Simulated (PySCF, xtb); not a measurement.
C3H6FNSi, SMILES C(=C(N)F)=C[SiH3].

GFN2-xTB (xtb) at its own geometry gives an orbital gap of 3.17 eV and a dipole moment of 2.68 D.

Geometry optimised at PBE0-D3(BJ)/def2-SVP. The structure was generated by enumeration; whether it is a known compound was not checked. One conformer was computed; it need not be the lowest.

What does PySCF with PBE/def2-TZVP give? (An estimate is asked for; the answer gives what the named calculation found.)

gap 3.26 eV (levels -5.04 and -1.78 eV), dipole 2.36 D.
